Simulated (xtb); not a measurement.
xtb input (GFN1-xTB):

```bash
xtb mol.xyz --gfn 1 --opt tight --chrg 0 --uhf 0
```
mol.xyz:
```
3

S     -1.27126078    -0.27002223    -0.00852405
S      0.62485943    -0.25329308     0.00830410
O      1.29280268     1.04663060     0.00043989
```

Output:

```
           -------------------------------------------------
          |                Calculation Setup                |
           -------------------------------------------------

           -------------------------------------------------
          |                 G F N 1 - x T B                 |
           -------------------------------------------------

        Reference                      10.1021/acs.jctc.7b00118
      * Hamiltonian:
        H0-scaling (s, p, d)           1.850000    2.250000    2.000000
        zeta-weighting                 0.000000
      * Dispersion:
        s8                             2.400000
        a1                             0.630000
        a2                             5.000000
        s9                             0.000000
      * Repulsion:
        kExp                           1.500000
        rExp                           1.000000
      * Coulomb:
        alpha                          2.000000
        third order                    atomic
        anisotropic                    false
      * Halogen bond correction:
        rad-scale                      1.300000
        damping                        0.440000

          ...................................................
          :                      SETUP                      :
          :.................................................:
          :  # basis functions                  24          :
          :  # atomic orbitals                  22          :
          :  # shells                            8          :
          :  # electrons                        18          :
          :  # halogen bonds                     0          :
          :  max. iterations                   250          :
          :  Hamiltonian                  GFN1-xTB          :
          :  restarted?                      false          :
          :  GBSA solvation                  false          :
          :  PC potential                    false          :
          :  electronic temp.          300.0000000     K    :
          :  accuracy                    1.0000000          :
          :  -> integral cutoff          0.2500000E+02      :
          :  -> integral neglect         0.1000000E-07      :
          :  -> SCF convergence          0.1000000E-05 Eh   :
          :  -> wf. convergence          0.2000000E-04 e    :
          :  Broyden damping             0.4000000          :
          :  net charge                          0          :
          :  unpaired electrons                  0          :
          ...................................................

 iter      E             dE          RMSdq      gap      omega  full diag
   1    -12.0322432 -0.120322E+02  0.622E+00    1.88       0.0  T
   2    -12.0346917 -0.244849E-02  0.261E+00    1.78       1.0  T
   3    -11.9882080  0.464837E-01  0.425E+00    2.19       1.0  T
   4    -12.0273687 -0.391608E-01  0.217E+00    1.66       1.0  T
   5    -12.0516833 -0.243146E-01  0.497E-02    1.86       1.2  T
   6    -12.0516940 -0.106952E-04  0.291E-02    1.85       2.0  T
   7    -12.0516949 -0.838616E-06  0.350E-03    1.85      16.5  T
[...]
 classical contributions        ...        0 min,  0.000 sec (  0.291%)
 integral evaluation            ...        0 min,  0.001 sec ( 36.801%)
 iterations                     ...        0 min,  0.001 sec ( 12.924%)
 molecular gradient             ...        0 min,  0.002 sec ( 43.936%)
 printout                       ...        0 min,  0.000 sec (  2.589%)

         :::::::::::::::::::::::::::::::::::::::::::::::::::::
         ::                     SUMMARY                     ::
         :::::::::::::::::::::::::::::::::::::::::::::::::::::
         :: total energy             -12.011368846979 Eh    ::
         :: gradient norm              0.000090477812 Eh/a0 ::
         :: HOMO-LUMO gap              1.886936903112 eV    ::
         ::.................................................::
         :: SCC energy               -12.052185860597 Eh    ::
         :: -> electrostatic           0.030807658140 Eh    ::
         :: repulsion energy           0.041647906766 Eh    ::
         :: dispersion energy         -0.000830893148 Eh    ::
         :: halogen bond corr.         0.000000000000 Eh    ::
         :: add. restraining           0.000000000000 Eh    ::
         :: total charge              -0.000000000000 e     ::
         :::::::::::::::::::::::::::::::::::::::::::::::::::::

           -------------------------------------------------
          |                Property Printout                |
           -------------------------------------------------

    * Orbital Energies and Occupations

         #    Occupation            Energy/Eh            Energy/eV
      -------------------------------------------------------------
         1        2.0000           -1.0038095             -27.3150
         2        2.0000           -0.9089924             -24.7349
         3        2.0000           -0.7814175             -21.2635
         4        2.0000           -0.6251088             -17.0101
         5        2.0000           -0.6212174             -16.9042
         6        2.0000           -0.6082874             -16.5523
         7        2.0000           -0.5018502             -13.6560
         8        2.0000           -0.5004702             -13.6185
         9        2.0000           -0.4675762             -12.7234 (HOMO)
        10                         -0.3982325             -10.8365 (LUMO)
        11                         -0.2704387              -7.3590
        12                         -0.2394899              -6.5169
        13                         -0.1407913              -3.8311
        14                         -0.1234725              -3.3599
        15                         -0.0913349              -2.4854
        16                         -0.0884079              -2.4057
        17                         -0.0672879              -1.8310
        18                         -0.0626766              -1.7055
        19                         -0.0247435              -0.6733
        20                          0.0001460               0.0040
       ...                                ...                  ...
        22                          0.8288935              22.5553
      -------------------------------------------------------------
                  HL-Gap            0.0693437 Eh            1.8869 eV
             Fermi-level           -0.4329044 Eh          -11.7799 eV

  Mulliken/CM5 charges         n(s)   n(p)   n(d)
     1S    -0.00290 -0.00166   1.938  4.057  0.008
     2S     0.35020  0.39017   1.886  3.291  0.473
     3O    -0.34730 -0.38851   1.739  4.609  0.000

Wiberg/Mayer (AO) data.
largest (>0.10) Wiberg bond orders for each atom

 ---------------------------------------------------------------------------
     #   Z sym  total        # sym  WBO       # sym  WBO       # sym  WBO
 ---------------------------------------------------------------------------
     1  16 S    2.305 --     2 S    1.951     3 O    0.354
     2  16 S    3.786 --     1 S    1.951     3 O    1.835
     3   8 O    2.189 --     2 S    1.835     1 S    0.354
 ---------------------------------------------------------------------------

Topologies differ in total number of bonds
Writing topology from bond orders to xtbtopo.mol

 dipole moment from electron density (au)
Note: The following floating-point exceptions are signalling: IEEE_DENORMAL
normal termination of xtb
     X       Y       Z
  -0.3963  -1.0480   0.0076  total (Debye):    2.848

           -------------------------------------------------
          |                Geometry Summary                 |
           -------------------------------------------------

      molecular mass/u    :       80.1289797
   center of mass at/Å    :        0.0003285      -0.0008880       0.0000124
  moments of inertia/u·Å² :        0.1247352E+02   0.9964479E+02   0.1121183E+03
rotational constants/cm⁻¹ :        0.1351473E+01   0.1691772E+00   0.1503557E+00

 * 1 selected distances

     #   Z          #   Z                                           value/Å
     1  16 S        2  16 S                                       1.8841169 (max)

 * 1 distinct bonds (by element types)

   Z      Z             #   av. dist./Å        max./Å        min./Å
  16 S   16 S           1     1.8841169     1.8841169     1.8841169

optimized geometry written to: xtbopt.xyz

           -------------------------------------------------
          | TOTAL ENERGY              -12.011368846979 Eh   |
          | GRADIENT NORM               0.000090477812 Eh/α |
          | HOMO-LUMO GAP               1.886936903112 eV   |
           -------------------------------------------------

------------------------------------------------------------------------
------------------------------------------------------------------------
 total:
 SCF:
 ANC optimizer:
```
